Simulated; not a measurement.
Reaction (formal exchange of groups at a Zn–O bond): `[NH2][Zn][O]CF` + `FC(F)(F)O[SiH3]` → `[NH2][Zn][O][SiH3]` + `FCOC(F)(F)F`

Calculated with an electronic-structure code (gas phase, PBE0-D4/def2-TZVP geometries, no zero-point term in ΔE). CCSD(T)/CBS adds triple-zeta CCSD(T) − MP2 to the extrapolated MP2 energy (def2 sets, frozen cores). DFT in def2-TZVPP. Scalar relativity is left out up to krypton. Each species was taken in one conformer, which may not be the lowest.

| level | ΔE (kcal/mol) |
| --- | --- |
| revPBE-D4 | 0.7 |
| ωB97M-V | 0.5 |
| revPBE | 0.4 |
| PBE0 | 0.0 |
| r2SCANh | 0.3 |
| CCSD/def2-SVP | 0.5 |
| CCSD/def2-TZVPP | -0.6 |
| HF/def2-QZVPP | -0.5 |

(1) What does CCSD(T)/CBS give? (Best estimate.)

Largest T1 diagnostic among the species: 0.015.

## Answers

(1) The calculation gave: -0.2 kcal/mol. The listed levels differ from it by 0.9, 0.7, 0.6, 0.2, 0.5, 0.7, -0.4, -0.3 kcal/mol.

Leaving LDA and LC-ωPBE aside and taking each functional with its dispersion term where it has one, the values, not all of them listed here, spread over 1.4 kcal/mol, from PBE-QIDH to BLYP-D4.

CCSD(T)/CBS has its own doubt, a few kJ/mol, so smaller differences from it don't rank the levels.

Wall times of runs on species here (9 atoms): revPBE-D4/def2-TZVPP single point (4 runs), 1.8 to 2.5 s each on 2 to 4 threads; CCSD(T)/def2-TZVPP single point (2 runs), 3.4 to 5 min each on 4 threads. They ran on AMD EPYC 7R13 or Arm Neoverse V1. The hosts were shared with other jobs. The program was a development build.
